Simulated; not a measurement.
A set of 12 reactions (ligand exchange), with CCSD(T)/CBS values in kJ/mol:

```json
{"reaction": "`C/C(Cl)=N\\[SiH3]` + `C=C[SiH2]O` → `C=C[SiH2]O[SiH3]` + `CC(=N)Cl`", "ΔE": "-75.4"}
{"reaction": "`[Cl][InH2]` + `C=N` → `C=[N][InH2]` + HCl", "ΔE": "135.2"}
{"reaction": "`NC[NH][AlH2]` + `C[SiH2]BN` → `C[SiH2]B[NH][AlH2]` + `NCN`", "ΔE": "27.9"}
{"reaction": "`O[SiH]([SiH3])O[SiH3]` + `[OH][AlH2]` → `O[SiH]([SiH3])[O][AlH2]` + `O[SiH3]`", "ΔE": "-4.9"}
{"reaction": "`OBN[SiH2]O` + `C[SiH](N)O` → `C[SiH](O)N[SiH2]O` + `NBO`", "ΔE": "-24.0"}
{"reaction": "`CO[CH2][AlH2]` + `OCS` → `[AlH2][O]CS` + `COC`", "ΔE": "-185.9"}
{"reaction": "`C[O][AlH][SiH2]S` + NH₃ → `N[SiH2]S` + `C[O][AlH2]`", "ΔE": "-43.3"}
{"reaction": "`C#[C][AlH][NH2]` + `CNC` → `C[N](C)[AlH][NH2]` + `C#C`", "ΔE": "-17.8"}
{"reaction": "`C#C[SiH2]N` + `[SiH3]S` → `N[SiH2]S[SiH3]` + `C#C`", "ΔE": "-32.0"}
{"reaction": "`BN[SiH2]NC` + `N=CO` → `BOC=N` + `CN[SiH2]N`", "ΔE": "29.3"}
{"reaction": "`CO[SiH2][O][GeH3]` + `O[SiH3]` → `CO[SiH2]O[SiH3]` + `[OH][GeH3]`", "ΔE": "-4.7"}
{"reaction": "`[CH3][GaH][Cl]` + `C[SeH]` → `[CH3][GaH][Se]C` + HCl", "ΔE": "17.9"}
```

Gas-phase electronic energies from the program, PBE0-D4/def2-TZVP geometries. CBS: MP2 limit from def2 TZ/QZ plus the TZ coupled-cluster correction, frozen cores. This one scheme is used for every species. DFT in def2-TZVPP. B3LYP here is the variant with VWN-RPA as its local correlation; programs differ in this. Elements past krypton have def2 core potentials. For Ga, Ge, In, Se outer-core shells are correlated without core-valence functions, which leaves a few kJ/mol of doubt a bond. Scalar relativity is left out up to krypton. One conformer a species, not always the lowest. Close contacts that the SMILES don't draw, and that count in the energies: S···Al 2.54 Å in `[AlH2][O]CS`.

(1) Give the mean, mean absolute and largest difference (level minus CCSD(T)/CBS, kJ/mol) for: PBE-D4, B3LYP-D4, B2PLYP, PBE, PBE0, B3LYP, MP2/def2-TZVPP, CCSD/def2-TZVPP, CCSD(T)/def2-TZVPP, HF/def2-QZVPP, MP2/def2-QZVPP, SCS-MP2/def2-QZVPP, MP2/CBS(def2), CCSD/CBS(def2). (Estimate.)

The largest T1 diagnostic in the set is 0.015, for `C=[N][InH2]` (customary mark 0.02).

CCSD(T)/CBS is a level of theory with its own doubt, and the functionals carry their triple-zeta basis error, so these figures describe this set and don't rank the functionals.

Answers

(1) The calculation gave: 
```
             level  mean  mean absolute  largest
            PBE-D4   3.4            4.7     18.5
          B3LYP-D4   0.8            1.9      4.1
            B2PLYP   1.3            3.1      8.2
               PBE   4.9            5.1     15.7
              PBE0   4.0            4.3      9.5
             B3LYP   3.3            4.9     12.2
    MP2/def2-TZVPP  -1.2            2.7     -7.5
   CCSD/def2-TZVPP   0.4            2.2      6.3
CCSD(T)/def2-TZVPP   0.1            1.5      4.7
     HF/def2-QZVPP   1.6           11.2    -25.4
    MP2/def2-QZVPP  -1.4            2.3     -8.4
SCS-MP2/def2-QZVPP  -0.8            2.4    -11.6
     MP2/CBS(def2)  -1.3            2.4     -8.0
    CCSD/CBS(def2)   0.3            1.9      3.9
```

Wall times of runs on species here (2 to 15 atoms): PBE-D4/def2-TZVPP single point (45 runs), 0.25 to 7.5 s each on 2 to 4 threads, plus one NVIDIA H100 GPU for 2 of the runs; PBE0-D4/def2-TZVPP single point (45 runs), 0.2 to 10 s each on 2 to 4 threads, plus one NVIDIA H100 GPU for 2 of the runs; CCSD(T)/def2-QZVPP single point (9 runs), 0.95 s to 9.2 min each on 2 to 4 threads, plus one NVIDIA H100 GPU for one of the runs; MP2/def2-QZVPP single point (36 runs), 4.3 to 40 s each on 2 to 4 threads, plus one NVIDIA H100 GPU for 3 of the runs; CCSD(T)/def2-TZVPP single point (45 runs), 0.25 s to 13 min each on 2 to 4 threads, plus one NVIDIA H100 GPU for 3 of the runs; PBE0-D4/def2-TZVP vibrational analysis (40 runs), 1.5 s to 4 min each on 2 to 4 threads, plus one NVIDIA H100 GPU for one of the runs. They ran on various AMD EPYC, Arm Neoverse and Intel Xeon processors (where recorded). Some hosts and some GPUs were shared, so the times are rough. The program was a development build.
